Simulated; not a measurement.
A set of 12 reactions (ligand exchange), with CCSD(T)/CBS values in kJ/mol:

```csv
reaction,ΔE
`[GeH3][O]C[TeH]` + `CNBF` → `C[N]([GeH3])BF` + `OC[TeH]`,15.5
`O[SiH2]O[SiH2]F` + `CO[SiH](O)F` → `CO[SiH](F)O[SiH2]F` + `O[SiH2]O`,-0.4
`[CH3][GeH2][CH](F)F` + `N=CO` → `[CH3][GeH2]/[N]=C\O` + `FCF`,-36.7
`[SiH3][O][SnH2][Cl]` + `N=C=O` → `O=C=[N][SnH2][Cl]` + `O[SiH3]`,-5.6
`[SiH3][SiH]1[CH2][SbH]1` + `N=C(O)F` → `O/C(F)=N/[SiH3]` + `[CH2]1[SiH2][SbH]1`,-32.0
`[F][InH][SiH3]` + `O[SiH](O)Br` → `O[SiH](Br)O[SiH3]` + `[F][InH2]`,-68.9
`[F][InH][SiH3]` + `CSS` → `CSS[SiH3]` + `[F][InH2]`,-23.2
`FCN[SiH2]Cl` + `C[SiH2]O` → `C[SiH2]O[SiH2]Cl` + `NCF`,-71.6
`[SiH3]CCBr` + `[NH2][AlH][OH]` → `[OH][AlH][NH][SiH3]` + `CCBr`,-61.2
`BOC(=C)[SiH3]` + `B1N[SiH2]1` → `BN1B[SiH2]1` + `C=C(O)[SiH3]`,54.2
`[NH2][AlH][CH]([SiH3])Cl` + `OB(O)O` → `OB(O)O[SiH3]` + `[NH2][AlH][CH2]Cl`,-85.5
`C=C[SiH]1CN1` + PH₃ → `P[SiH]1CN1` + `C=C`,-20.5
```

Computed with an electronic-structure code on PBE0-D4/def2-TZVP structures; ΔE is electronic, products minus reactants. CBS: MP2 limit from def2 TZ/QZ plus the TZ coupled-cluster correction, frozen cores. This one scheme is used for every species. Double bonds are as drawn, so ΔE can hold a change between cis and trans. Functionals use def2-TZVPP. def2 core potentials past Kr. For Br, Ge, In, Sb, Sn, Te outer-core shells are correlated without core-valence functions, which leaves a few kJ/mol of doubt a bond. Scalar relativity is left out up to krypton. One conformer a species, not always the lowest. Close contacts that the SMILES don't draw, and that count in the energies: Cl···Al 2.70 Å in `[NH2][AlH][CH2]Cl`.

(1) Give the mean, mean absolute and largest difference (level minus CCSD(T)/CBS, kJ/mol) for: PBE0-D4, ωB97M-V, B2PLYP, PBE, r2SCAN, HF/def2-TZVPP, MP2/def2-TZVPP, SCS-MP2/def2-TZVPP, CCSD/def2-TZVPP, CCSD(T)/def2-TZVPP, HF/def2-QZVPP, SCS-MP2/def2-QZVPP, HF/CBS(def2), MP2/CBS(def2). (Best estimate.)

The largest T1 diagnostic in the set is 0.018, for `N=C=O` (customary mark 0.02).

CCSD(T)/CBS is a level of theory with its own doubt, and the functionals carry their triple-zeta basis error, so these figures describe this set and don't rank the functionals.

Answers

(1) The program gave:
```tsv
level	mean	mean absolute	largest
PBE0-D4	3.2	4.7	13.8
ωB97M-V	0.2	2.1	6.7
B2PLYP	-0.8	2.8	-7.5
PBE	6.7	8.0	26.3
r2SCAN	1.3	2.1	6.2
HF/def2-TZVPP	-8.2	12.2	-24.5
MP2/def2-TZVPP	-2.5	3.1	-8.1
SCS-MP2/def2-TZVPP	-3.3	4.8	-9.6
CCSD/def2-TZVPP	-1.1	2.5	-4.6
CCSD(T)/def2-TZVPP	-0.5	1.2	-3.5
HF/def2-QZVPP	-8.6	12.7	-26.2
SCS-MP2/def2-QZVPP	-3.2	4.5	-10.0
HF/CBS(def2)	-8.6	12.8	-26.6
MP2/CBS(def2)	-2.0	2.3	-6.2
```

Wall-clock times of runs on species here (4 to 13 atoms): PBE0-D4/def2-TZVPP single point (46 runs), 0.45 to 7.5 s each on 2 to 4 threads, plus one NVIDIA H100 GPU for one of the runs; wB97M-V/def2-TZVPP single point (46 runs), 1.6 to 25 s each on 2 to 4 threads, plus one NVIDIA H100 GPU for one of the runs; PBE0-D4/def2-TZVP relaxation (46 runs), 2.4 s to 4.5 min each on 2 to 4 threads, plus one NVIDIA H100 GPU for one of the runs; PBE0-D4/def2-TZVP vibrational analysis (38 runs), 7 s to 5.6 min each on 2 to 4 threads. They ran on various AMD EPYC, Arm Neoverse and Intel Xeon processors (where recorded). Some hosts and some GPUs were shared with other jobs. The program was a development build.
